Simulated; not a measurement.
`C[Si](C)(C)[Si](C)(C)[Si](C)(C)[Si](C)(C)[Si](C)(C)[Si](C)(C)[Si](C)(C)C`. Total charge 0; triplet. Geometry PBE-D4/def2-SVP, that of the neutral singlet.

Cartesian coordinates in Å:
```
C -2.335 -0.486 -5.967
Si -1.098 -0.354 -4.527
C 0.655 -0.183 -5.244
C -1.187 -1.943 -3.490
Si -1.618 1.572 -3.265
C -1.177 3.094 -4.336
C -3.493 1.625 -2.899
Si -0.364 1.685 -1.264
C 1.385 0.985 -1.566
C -0.189 3.527 -0.781
Si -1.490 0.611 0.510
C -2.968 1.725 0.992
C -2.175 -1.106 0.037
Si -0.092 0.392 2.406
C 1.067 1.902 2.571
C -1.213 0.331 3.954
Si 1.130 -1.626 2.351
C -0.065 -3.058 2.763
C 1.927 -1.964 0.650
Si 2.842 -1.563 3.976
C 3.581 -3.304 4.181
C 4.218 -0.376 3.417
C 2.161 -0.982 5.654
H -2.109 -1.365 -6.608
H -3.375 -0.596 -5.595
H -2.300 0.418 -6.609
H 0.742 0.728 -5.872
H 0.906 -1.058 -5.880
H 1.416 -0.115 -4.440
H -0.947 -2.830 -4.114
H -0.467 -1.915 -2.647
H -2.199 -2.094 -3.061
H -1.732 3.081 -5.298
H -0.092 3.115 -4.570
H -1.429 4.038 -3.809
H -3.766 2.545 -2.341
H -3.813 0.752 -2.294
H -4.075 1.616 -3.845
H 2.016 1.086 -0.658
H 1.884 1.534 -2.392
H 1.354 -0.089 -1.838
H 0.403 3.644 0.151
H -1.182 3.993 -0.617
H 0.323 4.094 -1.587
H -3.665 1.859 0.139
H -3.536 1.277 1.833
H -2.621 2.729 1.312
H -2.720 -1.551 0.895
H -2.881 -1.035 -0.816
H -1.365 -1.805 -0.251
H 0.485 2.847 2.578
H 1.644 1.851 3.517
H 1.790 1.953 1.732
H -1.801 1.267 4.052
H -0.615 0.201 4.880
H -1.929 -0.514 3.891
H -0.530 -2.915 3.760
H 0.476 -4.028 2.777
H -0.880 -3.131 2.014
H 2.478 -2.928 0.666
H 1.160 -2.023 -0.151
H 2.644 -1.165 0.373
H 2.813 -4.027 4.525
H 3.992 -3.679 3.220
H 4.406 -3.303 4.925
H 3.836 0.657 3.290
H 5.041 -0.346 4.163
H 4.653 -0.698 2.448
H 1.782 0.059 5.596
H 1.326 -1.628 5.997
H 2.954 -1.012 6.432
```

Single mean-field runs in def2-SVP are fitted with def2-universal-jkfit. At PBE0-D4/def2-SVP a singlet of charge 0 lies 4.68 eV below the triplet at the same geometry.

Question: Estimate the α-spin orbital energies around the gap (eV) with PBE-D4/def2-SVP, PBE0-D4/def2-SVP.

Answer: 
```
orbital  PBE-D4/def2-SVP  PBE0-D4/def2-SVP
 HOMO−5            -6.42             -7.72
 HOMO−4            -6.34             -7.53
 HOMO−3            -6.04             -7.29
 HOMO−2            -5.75             -6.84
 HOMO−1            -5.40             -6.49
   HOMO            -0.93             -1.43
   LUMO            -0.68              0.01
 LUMO+1            -0.25              0.48
 LUMO+2            -0.11              0.60
 LUMO+3             0.11              0.87
 LUMO+4             0.41              1.16
 LUMO+5             0.42              1.20
 β HOMO            -5.48             -6.34
 β LUMO            -4.94             -4.61
```

Wall time of the runs with 71 atoms in the input: PBE-D4/def2-SVP single point, 19 s; PBE0-D4/def2-SVP single point, 23 s. They ran on one NVIDIA H100 GPU, with 2 threads of AMD EPYC 7R13. Launch command: `dft run in.yaml --threads 2 --pin off --events-out ev --progress --plain --max-ram 32768MiB --backend cuda --devices 0, --max-vram 18GiB`. Each time covers all that its run computed. The hosts and some GPUs were shared, so the times are rough. The program was a development build.
